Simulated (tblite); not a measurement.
Species: C₅H₁₂B₃NS.
Bonds: B1–N2, N2–B3, N2–B4, B4–C5, C5–C6, C6–C7 (triple), B4–S8, S8–C9, C9–C10. Hydrogens: H11, H12 on B1; H13, H14 on B3; H15, H16 on C5; H17 on C7; H18, H19 on C9; H20, H21, H22 on C10.

Computed with GFN2-xTB (tblite), gas phase: L-BFGS steps from a force-field or distance-geometry start until the largest atomic force falls under 0.01 eV/Å.

Step 18: E = -726.2884 eV
```
atom  x, y, z in Å  |  force x, y, z in eV/Å
B1      2.6373   -1.7759   -0.4905    0.208   0.007   0.062
N2      1.3286   -1.5001   -0.0419    0.073  -0.091   0.098
B3      0.7316   -2.5636    0.7564   -0.013  -0.119   0.132
B4      0.5611   -0.3083   -0.2332    0.124   0.005  -0.081
C5      1.2714    1.0478   -0.7074   -0.061   0.064   0.021
C6      1.7007    1.9572    0.3446    0.087   0.082   0.046
C7      2.1419    2.7807    1.0968   -0.160  -0.257  -0.136
S8     -1.1654   -0.5979    0.1602    0.063  -0.192   0.110
C9     -2.2281    0.8858   -0.0532   -0.102  -0.132  -0.143
C10    -3.6450    0.3692   -0.2464   -0.066   0.029   0.049
H11     3.0574   -1.2076   -1.4300    0.051   0.004   0.146
H12     3.2902   -2.5885    0.0671   -0.192   0.029  -0.204
H13     1.0310   -2.6892    1.8754    0.159   0.065   0.152
H14    -0.0461   -3.3182    0.3116    0.001   0.105  -0.219
H15     0.6486    1.6337   -1.3855   -0.195   0.020  -0.072
H16     2.1816    0.7930   -1.2557   -0.017  -0.069  -0.055
H17     2.5128    3.4792    1.7835   -0.031   0.006   0.075
H18    -2.1381    1.4880    0.8410    0.011   0.131   0.196
H19    -1.8832    1.4483   -0.9124    0.046   0.116  -0.118
H20    -4.3747    1.1567   -0.0988   -0.046   0.168  -0.058
H21    -3.8542   -0.4201    0.4710    0.035   0.019   0.069
H22    -3.7698   -0.0510   -1.2388    0.025   0.009  -0.071
```

Step 19: E = -726.3033 eV
```
atom  x, y, z in Å  |  force x, y, z in eV/Å
B1      2.6470   -1.7815   -0.4886    0.107   0.093   0.097
N2      1.3410   -1.4940   -0.0369    0.004  -0.134   0.022
B3      0.7388   -2.5578    0.7539    0.004  -0.135   0.147
B4      0.5598   -0.3119   -0.2369    0.142  -0.015  -0.056
C5      1.2650    1.0440   -0.7141   -0.084   0.052   0.027
C6      1.6911    1.9415    0.3501    0.070   0.059  -0.097
C7      2.1322    2.7692    1.0961   -0.080  -0.114  -0.005
S8     -1.1678   -0.5982    0.1690    0.125  -0.143   0.075
C9     -2.2302    0.8883   -0.0556    0.035  -0.077  -0.026
C10    -3.6440    0.3709   -0.2466   -0.094   0.052   0.007
H11     3.0718   -1.1945   -1.4117    0.089  -0.006   0.096
H12     3.2869   -2.6092    0.0582   -0.171   0.021  -0.192
H13     1.0428   -2.6800    1.8688    0.160   0.028   0.239
H14    -0.0399   -3.3111    0.3114   -0.018   0.097  -0.235
H15     0.6285    1.6320   -1.3822   -0.067  -0.018  -0.043
H16     2.1790    0.7873   -1.2615   -0.134   0.013  -0.038
H17     2.5066    3.4731    1.7796   -0.073  -0.073   0.027
H18    -2.1434    1.4948    0.8418    0.013   0.044   0.077
H19    -1.8822    1.4546   -0.9137    0.023   0.052  -0.072
H20    -4.3624    1.1676   -0.1024   -0.124   0.165  -0.060
H21    -3.8598   -0.4142    0.4732    0.048   0.025   0.078
H22    -3.7714   -0.0517   -1.2379    0.025   0.012  -0.068
```

Step 20: E = -726.3170 eV
```
atom  x, y, z in Å  |  force x, y, z in eV/Å
B1      2.6576   -1.7856   -0.4861   -0.024   0.217   0.046
N2      1.3484   -1.4952   -0.0390   -0.006  -0.143  -0.029
B3      0.7442   -2.5577    0.7532    0.022  -0.141   0.167
B4      0.5597   -0.3176   -0.2452    0.101  -0.055   0.015
C5      1.2566    1.0426   -0.7203   -0.091  -0.001  -0.001
C6      1.6821    1.9285    0.3539    0.024   0.010  -0.228
C7      2.1221    2.7580    1.0967    0.009   0.046   0.133
S8     -1.1691   -0.6015    0.1817    0.170  -0.026   0.012
C9     -2.2315    0.8902   -0.0571    0.158   0.006   0.088
C10    -3.6449    0.3744   -0.2465   -0.083   0.074  -0.043
H11     3.0952   -1.1795   -1.3934    0.071  -0.052   0.130
H12     3.2786   -2.6285    0.0496   -0.103  -0.023  -0.155
H13     1.0615   -2.6670    1.8685    0.100  -0.011   0.176
H14    -0.0376   -3.3121    0.3102    0.037   0.140  -0.175
H15     0.6080    1.6329   -1.3796    0.049  -0.061  -0.004
H16     2.1737    0.7852   -1.2679   -0.233   0.086  -0.030
H17     2.5000    3.4668    1.7769   -0.108  -0.145  -0.015
H18    -2.1474    1.5035    0.8436    0.015  -0.071  -0.077
H19    -1.8789    1.4594   -0.9163   -0.013  -0.043   0.021
H20    -4.3547    1.1807   -0.1077   -0.147   0.115  -0.063
H21    -3.8635   -0.4072    0.4768    0.040   0.054   0.060
H22    -3.7705   -0.0512   -1.2381    0.011   0.023  -0.027
```

Step 21: E = -726.3313 eV
```
atom  x, y, z in Å  |  force x, y, z in eV/Å
B1      2.6688   -1.7828   -0.4792   -0.153   0.163   0.104
N2      1.3637   -1.4921   -0.0271   -0.102  -0.093  -0.049
B3      0.7536   -2.5551    0.7590    0.066  -0.051   0.089
B4      0.5660   -0.3219   -0.2450    0.031  -0.094   0.067
C5      1.2483    1.0394   -0.7258   -0.081  -0.059  -0.046
C6      1.6769    1.9158    0.3519   -0.031  -0.026  -0.320
C7      2.1113    2.7439    1.0971    0.089   0.194   0.249
S8     -1.1631   -0.6061    0.1884    0.098   0.103  -0.029
C9     -2.2313    0.8904   -0.0598    0.206   0.056   0.179
C10    -3.6477    0.3779   -0.2473   -0.019   0.094  -0.065
H11     3.1035   -1.1720   -1.3715    0.175   0.077  -0.049
H12     3.2711   -2.6465    0.0299   -0.002  -0.112  -0.066
H13     1.0732   -2.6617    1.8702    0.087  -0.067   0.252
H14    -0.0289   -3.2914    0.2969   -0.015   0.054  -0.141
H15     0.5892    1.6275   -1.3789    0.114  -0.073   0.017
H16     2.1642    0.7789   -1.2750   -0.251   0.141  -0.056
H17     2.4900    3.4562    1.7740   -0.114  -0.169  -0.013
H18    -2.1520    1.5074    0.8450    0.034  -0.173  -0.199
H19    -1.8794    1.4673   -0.9182   -0.027  -0.137   0.095
H20    -4.3476    1.1964   -0.1129   -0.130   0.018  -0.069
H21    -3.8674   -0.4005    0.4813    0.026   0.108   0.018
H22    -3.7728   -0.0517   -1.2391   -0.001   0.046   0.032
```

Problem. Estimate the geometry and energy of step 22. (The exact step hangs on the optimiser's Hessian estimate; all steps are aligned on step 21, rigid shifts and turns removed.)

Solution. E = -726.3468 eV, largest force 0.336 eV/Å
```
atom  x, y, z in Å  |  force x, y, z in eV/Å
B1      2.6780   -1.7830   -0.4746   -0.167   0.208  -0.020
N2      1.3655   -1.5020   -0.0376   -0.055  -0.033  -0.003
B3      0.7600   -2.5589    0.7632    0.086  -0.046   0.082
B4      0.5682   -0.3314   -0.2547   -0.077  -0.101   0.144
C5      1.2348    1.0370   -0.7308   -0.056  -0.102  -0.084
C6      1.6684    1.9055    0.3492   -0.059  -0.017  -0.304
C7      2.0988    2.7307    1.0992    0.098   0.208   0.244
S8     -1.1588   -0.6091    0.2044    0.051   0.204  -0.083
C9     -2.2284    0.8919   -0.0586    0.182   0.084   0.184
C10    -3.6497    0.3862   -0.2482    0.052   0.085  -0.067
H11     3.1384   -1.1533   -1.3468    0.102   0.023   0.039
H12     3.2574   -2.6686    0.0171    0.059  -0.133  -0.034
H13     1.1002   -2.6468    1.8774   -0.021  -0.099   0.070
H14    -0.0253   -3.2927    0.2924    0.052   0.078  -0.013
H15     0.5695    1.6274   -1.3755    0.121  -0.084   0.018
H16     2.1486    0.7831   -1.2838   -0.216   0.144  -0.105
H17     2.4790    3.4444    1.7717   -0.096  -0.146   0.025
H18    -2.1543    1.5151    0.8451    0.057  -0.221  -0.247
H19    -1.8753    1.4684   -0.9198   -0.026  -0.199   0.158
H20    -4.3454    1.2135   -0.1218   -0.067  -0.079  -0.072
H21    -3.8694   -0.3886    0.4865   -0.004   0.157  -0.027
H22    -3.7706   -0.0496   -1.2399   -0.015   0.070   0.093
```

The energy changes by -0.0154 eV. The first-order estimate −F·Δx gives -0.0224 eV and the mean of the old and new forces, exact on a quadratic surface, -0.0153 eV. The step makes an angle of 74° with the force vector and moves no atom by more than 0.047 Å.

The cost below is that of the whole relaxation. The run took 1.9 s wall on one thread of an Arm Neoverse V2, no GPU, shared host with 96 logical CPUs at a one-minute load of 50.
